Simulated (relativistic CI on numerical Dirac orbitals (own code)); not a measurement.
Radial Dirac CI calculation of Cf XLII.

Command:

```sh
python run_levels.py task.json out
```

Input:

```
atom Cf  Z=98  charge=41  electrons=57
nucleus A=251  rms_radius_fm=5.8435
hamiltonian dirac-coulomb  breit=on  qed=on  c_scale=1
orbitals kli  potential=per-configuration
slater_scale 1
correlation none
mixing on
grid step=0.0125 r_max=3.5
scf mixing=0.4 start=green max_iterations=150 tolerance=2e-08 node_fill=0.05
configurations
  [Kr] 4d10 4f11
  [Kr] 4d9 4f12
  [Kr] 4d8 4f13
end
```

Output:

```
SCF 1: [Kr] 4d10 4f11
 iter      energy (Ha)   residual   last orbital (Ha)
    1    -31595.177233   9.33e+00   -143.83495
    2    -31986.582613   4.94e+00   -105.83755
    3    -32123.529519   4.70e-01    -72.10495
    4    -32125.556988   3.11e-01    -74.32143
    5    -32126.003093   2.21e-02    -72.38347
    6    -32126.003465   9.16e-04    -72.25804
    7    -32126.003759   2.11e-04    -72.25094
    8    -32126.003791   8.83e-06    -72.25237
    9    -32126.003794   8.10e-06    -72.25244
   10    -32126.003793   2.37e-08    -72.25239
   11    -32126.003793   3.18e-09    -72.25239
SCF 2: [Kr] 4d9 4f12
 iter      energy (Ha)   residual   last orbital (Ha)
    1    -31575.377783   9.35e+00   -143.83495
    2    -31970.410119   4.95e+00   -105.71698
    3    -32107.983380   4.80e-01    -71.97212
    4    -32110.128434   3.15e-01    -74.21752
    5    -32110.585428   2.26e-02    -72.24997
    6    -32110.585893   9.40e-04    -72.12463
    7    -32110.586150   1.85e-04    -72.11544
    8    -32110.586176   1.09e-05    -72.11669
    9    -32110.586179   8.15e-06    -72.11677
   10    -32110.586178   2.68e-08    -72.11672
   11    -32110.586178   3.69e-09    -72.11672
SCF 3: [Kr] 4d8 4f13
 iter      energy (Ha)   residual   last orbital (Ha)
    1    -31555.378689   9.37e+00   -143.83495
    2    -31954.108227   4.95e+00   -105.59651
    3    -32092.308687   4.89e-01    -71.84100
    4    -32094.576742   3.18e-01    -74.11664
    5    -32095.046212   2.31e-02    -72.11819
    6    -32095.046787   1.09e-03    -71.99310
    7    -32095.046994   1.72e-04    -71.98155
    8    -32095.047016   1.33e-05    -71.98272
    9    -32095.047020   8.14e-06    -71.98281
   10    -32095.047019   3.14e-08    -71.98276
   11    -32095.047019   4.20e-09    -71.98276
orbital energies (Ha): 3d5/2 -210.5707  4s -118.6617  4p1/2 -112.0750  4p3/2 -99.1105  4d3/2 -88.7398  4d5/2 -86.3228  4f5/2 -72.9562  4f7/2 -72.2524
configuration averages (Ha): Dirac-Coulomb, Breit, QED
  4d10 4f11                   -32126.003793   46.804133   33.764513
  4d9 4f12                    -32110.586178   46.744916   33.762705
  4d8 4f13                    -32095.047019   46.687368   33.760917
levels: no., configuration, term, J, E (cm-1), weight
   1 4d10 4f11              4I*  15/2             0.0  0.81
   2 4d10 4f11              2G*  9/2          39274.0  0.46
   3 4d10 4f11              2H*  11/2         54729.6  0.52
   4 4d10 4f11              2P*  3/2          65190.9  0.38
   5 4d10 4f11              2D*  5/2         111112.3  0.58
   6 4d10 4f11              4I*  13/2        130971.4  0.94
   7 4d10 4f11              2F*  7/2         135368.4  0.45
   8 4d10 4f11              2H*  9/2         167360.8  0.38
   9 4d10 4f11              4G*  11/2        177694.4  0.43
  10 4d10 4f11              4F*  7/2         181472.8  0.61
  11 4d10 4f11              4S*  3/2         188012.7  0.49
  12 4d10 4f11              2K*  15/2        190195.1  0.62
  13 4d10 4f11              4G*  9/2         204786.6  0.70
  14 4d10 4f11              2D*  5/2         213517.3  0.48
lowest total energy -32046.639222 Ha
end: converged
```
